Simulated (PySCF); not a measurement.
**Dipole response of Rn (radon, neutral)**

[Xe] 4f14 5d10 6s2 6p5 7s1, high-spin 3P determinant (an excited configuration). Computed with PySCF 2.14 in aug-cc-pwCVTZ-DK3 (11s10p8d5f1g, 125 functions), with the spin-free X2C one-electron Hamiltonian (Gaussian nucleus). Coupled (time-dependent) response in atomic units; α is the mean over directions.

```csv
method,mean α (bohr³),"α xx, yy, zz",C₆ (like pair),S(−4)
UHF,303.6,"402.3, 254.2, 254.2",4156,108200
```

S(−4) is the Cauchy moment in α(ω) = α(0) + S(−4) ω² + …

Spin-orbit coupling is absent.

α(iu) at UHF:

```
u (hartree)  α(iu) (bohr³)
          0          303.6
     0.0500          166.7
      0.100          80.55
      0.200          36.78
      0.300          24.89
      0.500          15.39
      0.750          9.958
       1.00          7.050
       1.50          4.192
       2.00          2.863
       3.00          1.641
       5.00         0.7648
```

A single London oscillator, α(iu) = α/(1 + u²/ω²), gives C₆ = (3/4) ω α². Matching the computed C₆ needs ω = 4 × 4156 / (3 × 303.6²) = 0.0601 hartree.

The components differ because the open shell of this determinant is not spherical; for a pure term their mean is the scalar polarisability.

Spin-orbit coupling, absent here, splits the open shell strongly. The outer electron is Rydberg-like, and this basis confines it to a smaller radius and binds it less than a complete one would.
